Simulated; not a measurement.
Polarisability of the francium ion Fr3+, [Hg] 6p4, at imaginary frequency. All-electron calculation, scalar-relativistic Kohn-Sham, LB94 model potential, spin-polarised, spherical densities, finite nucleus; open shells are filled with parallel spins first (spin-orbit coupling, left out, can overturn this in heavy ions); Fermi nuclear charge, rms radius 5.6951 fm. Program: a radial shooting solver on a logarithmic mesh with Libxc functionals. Response by self-consistent Sternheimer equations with the Hartree and adiabatic LDA kernel, the relativistic mass of each level held fixed and spin-orbit coupling left out.

w (hartree),alpha1(iw) (bohr^3)
0.00266,10.70
0.0143,10.70
0.0360,10.68
0.0697,10.63
0.118,10.48
0.186,10.18
0.280,9.598
0.413,8.598
0.605,7.120
0.892,5.316
1.35,3.548
2.12,2.121
3.59,1.092
6.94,0.4232
17.5,0.1010

Static values: alpha1 = 10.70 bohr^3 (1.586 angstrom^3; uncoupled 17.62). C6 = 80.25, triple-dipole C9 = 605.7 atomic units. One-pole (London) frequency 4 C6 / (3 alpha1^2) = 0.934 hartree, against 1.588 for minus the highest occupied eigenvalue.

Cost: the calculation behind this took 9.2 s of wall time on one thread (processor not recorded).
